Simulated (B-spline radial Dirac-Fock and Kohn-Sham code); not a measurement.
# Cm⁵⁺: non-radiative channels of the 2s vacancy

System: curium as Cm⁵⁺, configuration [Rn] 5f5.

These are calculated numbers from a B-spline atomic structure program; the model is one-electron (LDA, Dirac) transition rates at Dirac-Fock energies. Kinetic energies are configuration averages from the vacuum level; the two-hole energies are estimated from single-hole states.

```
transition  kinetic energy (eV)  width (meV)  share (%)
   L1-L2N6                268.2          198        1.4
   L1-L2N7                283.1          266        1.9
   L1-L3M3                513.6          432        3.1
   L1-L3M4               1110.6         3410       24.7
   L1-L3M5               1338.4         4090       29.6
   L1-L3N1               3734.5          252        1.8
   L1-L3N4               4505.6          544        3.9
   L1-L3N5               4562.5          635        4.6
   L1-L3N6               4949.7          341        2.5
   L1-L3N7               4964.7          406        2.9
   L1-L3O5               5347.6          126        0.9
   L1-M1M2              12073.5          181        1.3
   L1-M1M3              13181.5          251        1.8
   L1-M1M4              13782.4          182        1.3
   L1-M1M5              13999.8          212        1.5
   L1-M4M5              16107.3          284        2.1
```

Coster-Kronig rates are the weakest part of this model and often come out 1.5 to 2.5 times too large. The listed channels hold 86 % of the non-radiative rate. Summed by principal shells, of 13.8 eV in all: LLM 57.4 %, LLN 20.7 %, LMM 10.3 %, LLO 4.7 %, LMN 4.6 %, LMO 1.0 %.
